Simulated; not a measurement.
Charge is removed step by step from the 6p level of Rf3+, starting from [Rn] 5f14 7s1. Calculated with a radial shooting solver on a logarithmic mesh with Libxc functionals: scalar-relativistic Kohn-Sham, PBE, spin-unpolarised, spherical densities, point nucleus.

\begin{tabular}{lrrr}
removed (e) & E - E(0) (eV) & eigenvalue (eV) & E minus straight line (eV) \\ \hline
0 & 0.000 & -61.355 & 0.000 \\
0.125 & 7.769 & -63.113 & -0.779 \\
0.25 & 15.757 & -64.881 & -1.338 \\
0.375 & 23.967 & -66.659 & -1.675 \\
0.5 & 32.400 & -68.445 & -1.790 \\
0.625 & 41.057 & -70.241 & -1.681 \\
0.75 & 49.938 & -72.046 & -1.347 \\
0.875 & 59.045 & -73.860 & -0.787 \\
1 & 68.380 & -75.683 & 0.000 \\
\end{tabular}

Removing the whole electron costs 68.380 eV by Delta-SCF, against 61.355 eV from minus the eigenvalue at the starting occupation. Slater's transition state (half an electron removed) gives 68.445 eV. Integrating minus the eigenvalue over the occupation (Janak's theorem) gives 68.470 eV. In this scalar-relativistic scheme the density is built from large components alone, so the theorem holds only approximately. The mean slope of the eigenvalue, de/dn, is 14.3 eV per electron.

Timing: 9 timed runs behind this took 0.21 to 0.22 s of wall time each (median 0.21 s), on one thread (processor not recorded).
